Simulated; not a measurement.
All-electron atom: Zn+ in [Ar] 3d10 4s1.

Calculated with a radial shooting solver on a logarithmic mesh with Libxc functionals: Dirac Kohn-Sham, PBEsol, spin-unpolarised, spherical densities, point nucleus.

Energy parts (eV):
total: -48825.453
kinetic: 49727.712
electron-nucleus: -117563.271
Hartree: 20912.681
exchange-correlation: -1902.575

Orbitals (lengths in bohr, moments of r in powers of bohr; r(90%) holds 90 % of the orbital's charge):
orbital  occ.  eigenvalue (eV)  r(90%)   <1/r>       <r^4>
1s1/2       2        -9524.394  0.0899   30.21  0.00002989
2s1/2       2        -1166.364   0.350   6.616    0.006342
2p1/2       2        -1028.615   0.321   6.575    0.004521
2p3/2       4        -1004.773   0.326   6.418    0.004789
3s1/2       2        -138.5573    1.02   2.094      0.4724
3p1/2       2         -94.9804    1.09   1.961      0.6202
3p3/2       4         -91.9184    1.11   1.923      0.6601
3d3/2       4         -20.0073    1.57   1.526       3.242
3d5/2       6         -19.6478    1.58   1.514       3.372
4s1/2       1         -13.9844    3.61  0.5435       71.74

The highest occupied level is 4s1/2 at -13.984 eV. Summed over all electrons, <r^2> = 22.46 bohr^2, which gives a Langevin (diamagnetic) susceptibility term of -17.8 x 10^-6 cm^3/mol. The density falls to 0.001 e/bohr^3 at r = 3.62 bohr.

Time and hardware: the calculation behind this took 0.15 s of wall time on one thread (processor not recorded).
